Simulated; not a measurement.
`FC(F)[SiH2][SiH3]` + `C[SiH2][SiH](O)O` → `O[SiH](O)[SiH2][SiH3]` + `C[SiH2]C(F)F`  (redistribution)

Calculated with an electronic-structure code (gas phase, PBE0-D4/def2-TZVP geometries, no zero-point term in ΔE). CBS: MP2 limit from def2 TZ/QZ plus the TZ coupled-cluster correction, frozen cores. One conformer a species, not always the lowest.

`FC(F)[SiH2][SiH3]`:

```xyz
11

F     1.148   -1.947   -0.191
C     0.638   -1.112   -1.144
F    -0.590   -1.600   -1.495
Si    0.462    0.670   -0.436
Si   -0.948    0.630    1.429
H     1.284   -1.194   -2.027
H    -0.080    1.521   -1.529
H     1.831    1.138   -0.093
H    -0.379   -0.257    2.476
H    -2.294    0.140    1.037
H    -1.071    2.009    1.973
```

`C[SiH2][SiH](O)O`:

Z-matrix (Å, degrees):
```
C
Si 1 1.877
H 1 1.092 2 110.9
H 1 1.092 2 110.2 3 119.6
H 1 1.092 2 111.0 3 -120.3
Si 2 2.337 1 111.1 3 -61.2
H 2 1.490 1 110.4 3 178.0
H 2 1.492 1 110.4 3 59.2
O 6 1.650 2 108.7 1 -170.5
O 6 1.649 2 105.1 1 -49.2
H 6 1.498 2 114.7 1 69.8
H 9 0.958 6 117.8 2 -147.4
H 10 0.958 6 118.6 2 170.9
```

`O[SiH](O)[SiH2][SiH3]`:

Z-matrix (Å, degrees):
```
Si
O 1 1.648
Si 1 2.343 2 103.6
O 1 1.647 2 112.8 3 123.1
H 1 1.486 2 110.7 3 -121.9
H 2 0.959 1 117.8 3 173.6
Si 3 2.338 1 110.3 2 -45.6
H 3 1.491 1 109.5 2 -167.1
H 3 1.493 1 109.4 2 75.1
H 4 0.959 1 117.4 2 -68.0
H 7 1.488 3 111.2 1 -174.3
H 7 1.486 3 109.9 1 65.1
H 7 1.488 3 109.6 1 -54.4
```

`C[SiH2]C(F)F`:

```xyz
11

C    -1.538    0.033    0.456
Si   -0.125   -0.159   -0.746
C     1.534    0.029    0.203
F     1.575    1.244    0.834
F     2.593   -0.014   -0.659
H    -2.497   -0.047   -0.059
H    -1.493    1.009    0.945
H    -1.506   -0.739    1.228
H    -0.113   -1.507   -1.371
H    -0.142    0.885   -1.801
H     1.713   -0.734    0.971
```

```tsv
species	CCSD(T)/CBS(def2) energy (Eh)
`FC(F)[SiH2][SiH3]`	-819.37486
`C[SiH2][SiH](O)O`	-771.47980
`O[SiH](O)[SiH2][SiH3]`	-1022.48921
`C[SiH2]C(F)F`	-568.37169
```

Question: Work out ΔE.

Answer: ΔE = (-1022.48921) + (-568.37169) − (-819.37486) − (-771.47980) = -0.00624 Eh = -16.4 kJ/mol.

Largest T1 diagnostic among the species: 0.013.

Wall-clock times of runs on species here (11 to 13 atoms): PBE0-D4/def2-TZVP relaxation (4 runs), 20 to 93 s each. They ran on 2 to 4 threads of various AMD EPYC, Arm Neoverse and Intel Xeon processors, plus one NVIDIA H100 GPU for one of the runs. The hosts and some GPUs were shared, so the times are rough. The program was a development build.
